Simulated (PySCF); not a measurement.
Isomers of C6H9ClO2Si, mass 176.006 u with the commonest isotopes. Level of theory: PBE0/pcSseg-1 in PySCF (dipole) on a GFN2-xTB geometry, gas phase. One conformer each, none proved a minimum here; rigid rotors.

Task: Order these by rotational constant B, largest first.
A. `[O:1]=[C:2]([OH:3])[C@@H:4]1[CH:5]=[CH:6][C@H:7]([Cl:8])[C@H:9]1[SiH3:10]` with O1–C2–O3–H -1°, O1–C2–C4–C5 115°, C2–C4–C5–C6 -130°, C5–C6–C7–Cl8 127°, C6–C7–C9–Si10 -136°, C2–C4–C9–C7 132°
B. `[CH3:1]/[C:2]([CH:3]=[O:4])=[C:5](/[CH:6]=[O:7])[CH2:8][SiH2:9][Cl:10]` with C1–C2–C3–O4 3°, C2–C5–C6–O7 -156°, C2–C5–C8–Si9 134°, C5–C8–Si9–Cl10 -147°
C. `[CH3:1][C:2](=[O:3])[C@@H:4]([CH2:5][SiH3:6])[C:7]([Cl:8])=[C:9]=[O:10]` with C1–C2–C4–C5 151°, C2–C4–C5–Si6 -68°, C2–C4–C7–Cl8 86°
D. `[O:1]=[CH:2][O:3][C@@H:4]1[CH:5]=[CH:6][CH2:7][CH2:8][Si@H:9]1[Cl:10]` with O1–C2–O3–C4 1°, C2–O3–C4–C5 125°, O3–C4–C5–C6 -155°, C5–C6–C7–C8 -14°, C6–C7–C8–Si9 48°, C7–C8–Si9–Cl10 -176°

Result: D (967.4 MHz), A (710.7 MHz), C (639.6 MHz), B (482.2 MHz).

Task: Order these by radius of gyration √(Σ m r²/M), smallest first.
A. `[CH3:1][C:2](=[O:3])[C@@H:4]([CH2:5][SiH3:6])[C:7]([Cl:8])=[C:9]=[O:10]` with C1–C2–C4–C5 151°, C2–C4–C5–Si6 -68°, C2–C4–C7–Cl8 86°
B. `[O:1]=[CH:2][O:3][C@@H:4]1[CH:5]=[CH:6][CH2:7][CH2:8][Si@H:9]1[Cl:10]` with O1–C2–O3–C4 1°, C2–O3–C4–C5 125°, O3–C4–C5–C6 -155°, C5–C6–C7–C8 -14°, C6–C7–C8–Si9 48°, C7–C8–Si9–Cl10 -176°
C. `[O:1]=[C:2]([OH:3])[C@@H:4]1[CH:5]=[CH:6][C@H:7]([Cl:8])[C@H:9]1[SiH3:10]` with O1–C2–O3–H -1°, O1–C2–C4–C5 115°, C2–C4–C5–C6 -130°, C5–C6–C7–Cl8 127°, C6–C7–C9–Si10 -136°, C2–C4–C9–C7 132°
D. `[CH3:1]/[C:2]([CH:3]=[O:4])=[C:5](/[CH:6]=[O:7])[CH2:8][SiH2:9][Cl:10]` with C1–C2–C3–O4 3°, C2–C5–C6–O7 -156°, C2–C5–C8–Si9 134°, C5–C8–Si9–Cl10 -147°

Result: B (2.219 Å), C (2.382 Å), A (2.461 Å), D (2.717 Å).

Task: Order these by out-of-plane moment Σ m c² = (Ia + Ib − Ic)/2, smallest first.
A. `[O:1]=[C:2]([OH:3])[C@@H:4]1[CH:5]=[CH:6][C@H:7]([Cl:8])[C@H:9]1[SiH3:10]` with O1–C2–O3–H -1°, O1–C2–C4–C5 115°, C2–C4–C5–C6 -130°, C5–C6–C7–Cl8 127°, C6–C7–C9–Si10 -136°, C2–C4–C9–C7 132°
B. `[O:1]=[CH:2][O:3][C@@H:4]1[CH:5]=[CH:6][CH2:7][CH2:8][Si@H:9]1[Cl:10]` with O1–C2–O3–C4 1°, C2–O3–C4–C5 125°, O3–C4–C5–C6 -155°, C5–C6–C7–C8 -14°, C6–C7–C8–Si9 48°, C7–C8–Si9–Cl10 -176°
C. `[CH3:1][C:2](=[O:3])[C@@H:4]([CH2:5][SiH3:6])[C:7]([Cl:8])=[C:9]=[O:10]` with C1–C2–C4–C5 151°, C2–C4–C5–Si6 -68°, C2–C4–C7–Cl8 86°
D. `[CH3:1]/[C:2]([CH:3]=[O:4])=[C:5](/[CH:6]=[O:7])[CH2:8][SiH2:9][Cl:10]` with C1–C2–C3–O4 3°, C2–C5–C6–O7 -156°, C2–C5–C8–Si9 134°, C5–C8–Si9–Cl10 -147°

Result: D (32.78 u·Å²), B (49.32 u·Å²), A (122.96 u·Å²), C (142.54 u·Å²).

```
                               SMILES  point group  Ia (u·Å²)  Ib (u·Å²)  Ic (u·Å²)      κ  μa (D)  μb (D)  μc (D)
            O=CO[C@@H]1C=CCC[Si@H]1Cl           C1     393.47     522.43     817.25   0.05    2.16    1.69    0.49
       CC(=O)[C@@H](C[SiH3])C(Cl)=C=O           C1     418.45     790.13     923.50  -0.72    0.46    1.15    2.17
O=C(O)[C@@H]1C=C[C@H](Cl)[C@H]1[SiH3]           C1     410.75     711.12     875.95  -0.59    2.03    0.17    2.53
            C/C(C=O)=C(/C=O)C[SiH2]Cl           C1     283.44    1048.16    1266.03  -0.88    1.61    0.84    1.57
```

Run times: 4 timed runs behind this (PBE0/pcSseg-1 NMR shielding; inputs of 19 atoms) needed 60 s to 3.2 min of wall time each, on one thread of Arm Neoverse V1 or Intel Xeon at 2.5 GHz. The hosts were shared with other jobs.
